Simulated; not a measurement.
The numbers below are computed, except where a source is named.
Correlation energies from several functionals, in hartree. Species: P [Ne] 3s2 3p3; Te4+ [Kr] 4d10 5s2; P3+ [Ne] 3s2. Code: a radial shooting solver on a logarithmic mesh with Libxc functionals. Model: non-relativistic Kohn-Sham, exchange-only B88, spin-polarised, spherical densities, point nucleus. Every spin shell is full or empty, so the densities are truly spherical. Functionals are evaluated on that one density, not self-consistently.

functional,P,Te4+,P3+
PW92,-1.1118,-4.7778,-1.0002
PZ,-1.1070,-4.7769,-0.99816
PBEsol,-0.61473,-2.9916,-0.52373
LYP,-0.56682,-2.5129,-0.51026
P86,-0.59444,-2.9994,-0.50707
PW91,-0.57484,-2.8636,-0.49091
AM05,-1.0060,-4.4551,-0.90101
TPSS,-0.52852,-2.6469,-0.44559
revTPSS,-0.54348,-2.6756,-0.45740
SCAN,-0.52293,-2.6393,-0.44710
r2SCAN,-0.52763,-2.6547,-0.45112
B95,-0.59971,-3.2646,-0.53654
Tao-Mo,-0.47703,-2.5586,-0.40137

Timing: 3 timed runs behind this needed 0.12 to 0.2 s of wall time each, on one thread (processor not recorded).
